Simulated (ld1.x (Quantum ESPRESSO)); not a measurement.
**Th (Z = 90) TM: all-electron and pseudo phase curves**

- Element: Th (Z = 90)
- Generator: ld1.x (Quantum ESPRESSO) 7.5
- Type: norm-conserving Troullier–Martins (Kleinman–Bylander form)
- Functional: PBE
- Relativity: fully relativistic
- Frozen core: [Xe] 4f14 5d10 6s2
- Valence charge: 10
- Reference configuration: 5f0 6p6 6d2 7s1.5 7p0.5
- Partial waves: 7s (bound): rc 3.45 bohr; 6p (bound): rc 2.15 bohr; 6d (bound): rc 2.75 bohr; 5f (bound, empty): rc 1.80 bohr
- Local potential: all-electron potential smoothed inside 2.98 bohr (lloc = -2)
- Core correction: none

Open shells are filled in proportion to 2j + 1 (rel_dist='average').

Occupied shells without a wave of their own: 7p. They enter only through the test configuration that unscreens the potential.

The phase is arctan(r·u′/u) with u = r·R(r), unwrapped; energies in Ry, scanned from -4 to 5 Ry. A pole is an energy at which the radial function vanishes at the test radius. The pseudo phase is shifted by a multiple of π to meet the all-electron one at the reference energy, and phase errors are pseudo minus all-electron; the curves can meet again beyond the range given. Levels narrower than the energy grid can be missing from the lists of poles.

For each channel, where are the poles, and over which energies does the pseudopotential scatter like the atom?

```json
{"channel": "s", "radius (bohr)": "3.74", "reference energy (Ry)": "-0.35", "poles, all-electron": "-3.39, 0.86", "poles, pseudo": "-0.12, 0.95, 4.46", "unbroken range about the reference energy with phases within 0.05 rad": "-3.3 to -0.2", "phase error 1 Ry above the reference energy (rad)": "-3.120"}
{"channel": "p1/2", "radius (bohr)": "3.74", "reference energy (Ry)": "-2.19", "poles, all-electron": "-2.16, 1.60", "poles, pseudo": "-2.16, 1.75", "unbroken range about the reference energy with phases within 0.05 rad": "below -0.3", "phase error 1 Ry above the reference energy (rad)": "+0.003"}
{"channel": "p3/2", "radius (bohr)": "3.74", "reference energy (Ry)": "-1.61", "poles, all-electron": "-1.54, 2.14", "poles, pseudo": "-1.54, 2.10", "unbroken range about the reference energy with phases within 0.05 rad": "below 3.4", "phase error 1 Ry above the reference energy (rad)": "+0.002"}
{"channel": "d3/2", "radius (bohr)": "3.74", "reference energy (Ry)": "-0.29", "poles, all-electron": "0.11, 3.74", "poles, pseudo": "0.11, 3.73", "unbroken range about the reference energy with phases within 0.05 rad": "the whole range", "phase error 1 Ry above the reference energy (rad)": "+0.001"}
{"channel": "d5/2", "radius (bohr)": "3.74", "reference energy (Ry)": "-0.25", "poles, all-electron": "0.20, 3.89", "poles, pseudo": "0.20, 3.81", "unbroken range about the reference energy with phases within 0.05 rad": "the whole range", "phase error 1 Ry above the reference energy (rad)": "-0.001"}
{"channel": "f5/2", "radius (bohr)": "3.74", "reference energy (Ry)": "-0.34", "poles, all-electron": "-0.30, 2.34", "poles, pseudo": "-0.30, 2.81", "unbroken range about the reference energy with phases within 0.05 rad": "below 0.5", "phase error 1 Ry above the reference energy (rad)": "+0.096"}
{"channel": "f7/2", "radius (bohr)": "3.74", "reference energy (Ry)": "-0.30", "poles, all-electron": "-0.24, 2.38", "poles, pseudo": "-0.24, 2.84", "unbroken range about the reference energy with phases within 0.05 rad": "below 0.5", "phase error 1 Ry above the reference energy (rad)": "+0.106"}
```

Note: ghost state, extra bound levels that the all-electron valence spectrum of the same l lacks: s at -1.45 eV. A true bound ghost makes a file unfit for plane-wave use.

Phases in the d3/2 channel:

```
E (Ry)  all-electron  pseudo
 -4.00         1.432   1.432
 -3.52         1.422   1.422
 -3.04         1.409   1.409
 -2.56         1.393   1.393
 -2.08         1.369   1.369
 -1.60         1.331   1.331
 -1.12         1.254   1.254
 -0.64         0.947   0.948
 -0.16        -1.320  -1.320
  0.32        -1.660  -1.659
  0.80        -1.813  -1.812
  1.28        -2.105  -2.101
  1.76        -3.527  -3.509
  2.24        -4.393  -4.391
  2.72        -4.576  -4.575
  3.20        -4.656  -4.656
  3.68        -4.707  -4.708
  4.16        -4.748  -4.751
  4.64        -4.791  -4.796
```

The calculation behind this took 3.9 s (wall time) on one thread (processor not recorded).
